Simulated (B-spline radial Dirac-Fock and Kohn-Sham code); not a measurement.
## How the binding energies of U⁷¹⁺ add up

System: the U⁷¹⁺ ion, configuration [Ar] 3d3; nuclear rms radius 5.8571 fm (A = 238).

Calculated with a B-spline atomic structure program, using relaxed Dirac-Fock hole states (ΔSCF) with Breit and QED corrections and a finite nucleus. Correlation and solid-state effects are left out. Energies are counted from the vacuum level.

All terms are in eV, carry their sign (relaxation lowers the binding energy) and add up to the binding energy; ⟨r⟩ is the mean radius of the orbital in the initial state.

| subshell | −ε (Koopmans) | relaxation | Breit | self-energy | vacuum polarisation | binding energy | ⟨r⟩ (bohr) |
| --- | --- | --- | --- | --- | --- | --- | --- |
| K (1s) | 122161.8 | -46.15 | -480.82 | -341.82 | 85.23 | 121378.3 | 0.014 |
| L1 (2s) | 27485.8 | -12.51 | -60.23 | -56.81 | 13.61 | 27369.9 | 0.056 |
| L2 (2p1/2) | 26720.9 | -16.41 | -97.12 | -5.30 | 1.63 | 26603.7 | 0.045 |
| L3 (2p3/2) | 22839.2 | -12.44 | -50.98 | -5.56 | -0.36 | 22769.9 | 0.055 |
| M1 (3s) | 10556.7 | -1.74 | -14.29 | -14.82 | 3.52 | ? | 0.141 |
| M2 (3p1/2) | 10237.0 | -2.23 | -23.18 | -1.96 | 0.50 | 10210.1 | 0.131 |
| M3 (3p3/2) | 9232.8 | -1.62 | -12.03 | -1.85 | -0.09 | 9217.2 | 0.147 |
| M4,5 (3d) | 8719.0 | -2.21 | -7.48 | 0.30 | -0.11 | 8709.5 | 0.130 |

Task: Which binding energy belongs in the row of M1 (3s)?

Result: 10529.4 eV, the sum of the terms in that row (to rounding).

For the deepest level, K (1s), the Breit terms make up -0.396 % of the binding energy, QED -0.211 % and orbital relaxation -0.038 %.

Going to the tabulated ground configuration of the next ion removes an electron from M4,5 (3d), computed at 8709.5 eV. NIST lists 8830 ± 60 eV as the ionisation energy of this species (theoretical), +120.46 eV from the computed value. Where a p, d or f shell is open in either ion the computed value averages over both j values and all terms, while the table refers to the lowest levels; that difference holds spin-orbit splitting (largest in heavy or highly charged ions), term energies where several electrons share open shells, and correlation, and it can reach 10 % or more.
